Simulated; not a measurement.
Program: an electronic-structure code.

Input file:

```yaml
crystal:
  periodic: [false, false, false]
  atoms:
    - { symbol: Al, position_ang: [-0.686062, -0.098657, -1.115023] }
    - { symbol: Cl, position_ang: [-0.403929, -1.927894, -2.126987] }
    - { symbol: O, position_ang: [-0.384212, 1.381442, -1.884777] }
    - { symbol: O, position_ang: [-1.628218, -0.051313, 0.310583] }
    - { symbol: H, position_ang: [1.001566, -0.201802, -0.079321] }
    - { symbol: Si, position_ang: [1.007862, 0.013904, 1.429008] }
    - { symbol: H, position_ang: [0.000584, 1.473038, -2.757257] }
    - { symbol: H, position_ang: [-2.143083, -0.787489, 0.644251] }
    - { symbol: H, position_ang: [2.46995, 0.057029, 1.732219] }
    - { symbol: H, position_ang: [0.393085, -1.169291, 2.08437] }
    - { symbol: H, position_ang: [0.372456, 1.311132, 1.762833] }
basis:
  gaussian: { orbitals: def2-SVP }
hamiltonian:
  xc: pbe0
  dispersion: d4
neb:
  order_check: false
  images: 5
  f_tol: 0.05
  max_iterations: 3
  final_atoms:
    - { symbol: Al, position: [0.05933709, -0.17583933, -0.56854563] }
    - { symbol: Cl, position: [0.41498067, -2.02516197, -1.60530028] }
    - { symbol: O, position: [-0.53159629, 1.12845281, -1.54926116] }
    - { symbol: O, position: [-1.85409387, -0.51826865, -0.18193797] }
    - { symbol: H, position: [-2.10580219, -1.3653575, -0.58207288] }
    - { symbol: Si, position: [1.33858951, 0.18678475, 1.46944305] }
    - { symbol: H, position: [-0.02978185, 1.78876983, -2.02748901] }
    - { symbol: H, position: [-2.20256585, 0.18493804, -0.76496845] }
    - { symbol: H, position: [2.80678505, 0.30758826, 1.18643795] }
    - { symbol: H, position: [1.17382453, -0.9500685, 2.43413575] }
    - { symbol: H, position: [0.9303222, 1.43826125, 2.18945763] }
  initial_path: idpp
```

Command:

```bash
$ dft run input.yaml --threads 2 --pin off --max-ram 3072MiB --backend cpu --events-out ev --progress --plain --runs-dir out
```

Q: Does this input run?

A: The input was rejected before any iteration.

```
Error: 11 input errors — fix all and re-run
  1. invalid value for `neb.final_atoms`: atom 0 takes position alone, and under basis.gaussian position_ang alone
  2. invalid value for `neb.final_atoms`: atom 1 takes position alone, and under basis.gaussian position_ang alone
  3. invalid value for `neb.final_atoms`: atom 2 takes position alone, and under basis.gaussian position_ang alone
  4. invalid value for `neb.final_atoms`: atom 3 takes position alone, and under basis.gaussian position_ang alone
  5. invalid value for `neb.final_atoms`: atom 4 takes position alone, and under basis.gaussian position_ang alone
  6. invalid value for `neb.final_atoms`: atom 5 takes position alone, and under basis.gaussian position_ang alone
  7. invalid value for `neb.final_atoms`: atom 6 takes position alone, and under basis.gaussian position_ang alone
  8. invalid value for `neb.final_atoms`: atom 7 takes position alone, and under basis.gaussian position_ang alone
  9. invalid value for `neb.final_atoms`: atom 8 takes position alone, and under basis.gaussian position_ang alone
 10. invalid value for `neb.final_atoms`: atom 9 takes position alone, and under basis.gaussian position_ang alone
 11. invalid value for `neb.final_atoms`: atom 10 takes position alone, and under basis.gaussian position_ang alone
```

Run time: the PBE0-D4/def2-SVP path search behind this (11 atoms in its input) lasted 0.02 s of wall time on 2 threads of Intel Xeon Platinum 8488C (Sapphire Rapids). The host was shared, and the program was a development build.
